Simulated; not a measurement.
Question: These are the eigenvalues of the occupied orbitals of an atom or ion with whole-number occupations (hartree). Method: Dirac Kohn-Sham, PBE, spin-unpolarised, spherical densities, finite nucleus; Fermi nuclear charge, rms radius of each element as measured or else 0.836 A^(1/3) + 0.57 fm; computed with a radial shooting solver on a logarithmic mesh with Libxc functionals.

1s1/2: -5223.681
2s1/2: -1008.119
2p1/2: -976.5176
2p3/2: -761.6747
3s1/2: -261.1936
3p1/2: -246.3832
3p3/2: -195.8098
3d3/2: -172.4566
3d5/2: -162.7384
4s1/2: -69.77549
4p1/2: -62.85378
4p3/2: -49.12579
4d3/2: -38.18475
4d5/2: -35.74715
4f5/2: -21.32972
4f7/2: -20.65272
5s1/2: -16.17358
5p1/2: -13.30780
5p3/2: -9.75524
5d3/2: -5.55664
5d5/2: -5.03141
6s1/2: -2.43522
6p1/2: -1.58604
6p3/2: -1.04864
5f5/2: -0.46868
5f7/2: -0.39662
7s1/2: -0.35139

Which element is it, and in what charge state? The configuration may be excited. Open shells, if any, are shared by 2j + 1.

Answer: Z = 100, fermium, charge +1: Fm+ in [Rn] 5f12 7s1. The list shows which subshells hold electrons but not how many an open one holds; the 1s level, -5223.7 hartree, gives Z - s = 102.2 by -(Z - s)^2/2, which with screening and relativity narrows Z to a few neighbours, and the depths of the outer levels then fix element, charge and occupations together.

Timing: the run behind this took 0.18 s on one thread (processor not recorded).
